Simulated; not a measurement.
Values are calculated unless marked as measured or tabulated.
All-electron atom: Bh3+ in [Rn] 5f14 6d(3/2: 3, 5/2: 0) 7p(1/2: 1, 3/2: 0) (not the ground configuration). Level of theory: Dirac Kohn-Sham, relativistic LDA (MacDonald-Vosko exchange, VWN5 correlation), spin-unpolarised, spherical densities, finite nucleus; Fermi nuclear charge, rms radius 5.97 fm (estimated from 0.836 A^(1/3) + 0.57 fm) (a radial shooting solver on a logarithmic mesh with Libxc functionals).

Normalised radial functions P(r) = r R(r) (large component), r in bohr:

r           6d3/2    7p1/2    7p3/2
0.001944   0.0003   0.0199   0.0032
0.003141   0.0007   0.0297   0.0072
0.005036   0.0021   0.0441   0.0153
0.008138   0.0061   0.0642   0.0311
0.01305    0.0173   0.0842   0.0555
0.02108    0.0468   0.0857   0.0803
0.0338     0.1073   0.0334   0.0717
0.05463    0.1857  -0.0778  -0.0138
0.08758    0.1643  -0.1090  -0.1108
0.1415    -0.0954   0.0839  -0.0062
0.2269    -0.2614   0.1228   0.1545
0.3667     0.1714  -0.2096  -0.1051
0.5879     0.3490   0.0113  -0.1403
0.9501    -0.3869   0.3638   0.3186
1.523     -0.8448  -0.1882   0.1029
2.462     -0.5350  -0.7118  -0.5714
3.946     -0.1243  -0.4033  -0.5297
6.378     -0.0062  -0.0491  -0.1031
10.22     0.0000  -0.0008  -0.0029

6d3/2: eigenvalue -34.350 eV, 3 radial nodes at r = 0.123, 0.318, 0.765 bohr, <r> = 1.82 bohr, 90 % of the charge inside 2.69 bohr. 7p1/2: eigenvalue -25.350 eV, 5 radial nodes at r = 0.0396, 0.120, 0.273, 0.582, 1.36 bohr, <r> = 2.80 bohr, 90 % of the charge inside 3.97 bohr. 7p3/2 (empty): eigenvalue -21.007 eV, 5 radial nodes at r = 0.0517, 0.143, 0.320, 0.682, 1.64 bohr, <r> = 3.27 bohr, 90 % of the charge inside 4.61 bohr.

The run behind this took 0.23 s on one thread (processor not recorded).
